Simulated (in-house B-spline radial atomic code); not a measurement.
# Fl: [Rn] 5f14 6d10 7s2 (7p1/2)2

Level of theory: Dirac-Hartree-Fock, average of the jj configuration, Fermi nucleus of rms radius 6.10357 fm; calculated with a B-spline radial code for spherical atoms.

Effective charges: Z_r = [3n² - l(l+1)]/(2<r>) from the radius, Z_e = n√(-2ε) from the energy, and Slater's rules. Values are occupation-weighted means over j. An effective charge above Z reflects the relativistic contraction of the inner shells.

```json
{"shell": "1s", "electrons": "2", "ε (eV)": "-202020", "<r> (bohr)": "0.009485", "Z_r": "158.15", "Z_e": "121.85", "Slater": "113.70"}
{"shell": "2s", "electrons": "2", "ε (eV)": "-41650", "<r> (bohr)": "0.03886", "Z_r": "154.41", "Z_e": "110.66", "Slater": "109.85"}
{"shell": "2p", "electrons": "6", "ε (eV)": "-32574", "<r> (bohr)": "0.03913", "Z_r": "127.77", "Z_e": "97.86", "Slater": "109.85"}
{"shell": "3s", "electrons": "2", "ε (eV)": "-11318", "<r> (bohr)": "0.1033", "Z_r": "130.65", "Z_e": "86.53", "Slater": "102.75"}
{"shell": "3p", "electrons": "6", "ε (eV)": "-8840.6", "<r> (bohr)": "0.1116", "Z_r": "111.99", "Z_e": "76.47", "Slater": "102.75"}
{"shell": "3d", "electrons": "10", "ε (eV)": "-6755.4", "<r> (bohr)": "0.106", "Z_r": "99.03", "Z_e": "66.85", "Slater": "92.85"}
{"shell": "4s", "electrons": "2", "ε (eV)": "-3319.2", "<r> (bohr)": "0.2219", "Z_r": "108.14", "Z_e": "62.48", "Slater": "86.25"}
{"shell": "4p", "electrons": "6", "ε (eV)": "-2495.7", "<r> (bohr)": "0.2463", "Z_r": "93.39", "Z_e": "54.17", "Slater": "86.25"}
{"shell": "4d", "electrons": "10", "ε (eV)": "-1730", "<r> (bohr)": "0.2591", "Z_r": "81.07", "Z_e": "45.10", "Slater": "74.85"}
{"shell": "4f", "electrons": "14", "ε (eV)": "-1127.3", "<r> (bohr)": "0.2459", "Z_r": "73.20", "Z_e": "36.41", "Slater": "63.45"}
{"shell": "5s", "electrons": "2", "ε (eV)": "-898.79", "<r> (bohr)": "0.4404", "Z_r": "85.14", "Z_e": "40.64", "Slater": "56.35"}
{"shell": "5p", "electrons": "6", "ε (eV)": "-617.87", "<r> (bohr)": "0.5027", "Z_r": "72.61", "Z_e": "33.69", "Slater": "56.35"}
{"shell": "5d", "electrons": "10", "ε (eV)": "-340.86", "<r> (bohr)": "0.5741", "Z_r": "60.09", "Z_e": "25.03", "Slater": "42.85"}
{"shell": "6s", "electrons": "2", "ε (eV)": "-180.14", "<r> (bohr)": "0.8951", "Z_r": "60.33", "Z_e": "21.83", "Slater": "24.35"}
{"shell": "5f", "electrons": "14", "ε (eV)": "-111.18", "<r> (bohr)": "0.6754", "Z_r": "46.64", "Z_e": "14.29", "Slater": "31.45"}
{"shell": "6p", "electrons": "6", "ε (eV)": "-97.684", "<r> (bohr)": "1.101", "Z_r": "48.12", "Z_e": "16.08", "Slater": "24.35"}
{"shell": "6d", "electrons": "10", "ε (eV)": "-20.838", "<r> (bohr)": "1.556", "Z_r": "32.77", "Z_e": "7.43", "Slater": "10.85"}
{"shell": "7s", "electrons": "2", "ε (eV)": "-18.051", "<r> (bohr)": "2.227", "Z_r": "33.00", "Z_e": "8.06", "Slater": "5.65"}
{"shell": "7p", "electrons": "2", "ε (eV)": "-8.5044", "<r> (bohr)": "2.795", "Z_r": "25.94", "Z_e": "5.53", "Slater": "5.65"}
```

The least bound orbital is 7p1/2 at -8.504 eV, and it is also the most diffuse (<r> = 2.795 bohr).

The density falls to 0.001 bohr⁻³ at 4.449 bohr; Σ<r²> = 83.114 bohr² gives, by the non-relativistic formula and without the paramagnetism of open shells, a Langevin diamagnetic susceptibility of -65.83×10⁻⁶ cm³/mol.

The calculation behind this took 1.9 s of wall time on one thread (processor not recorded).
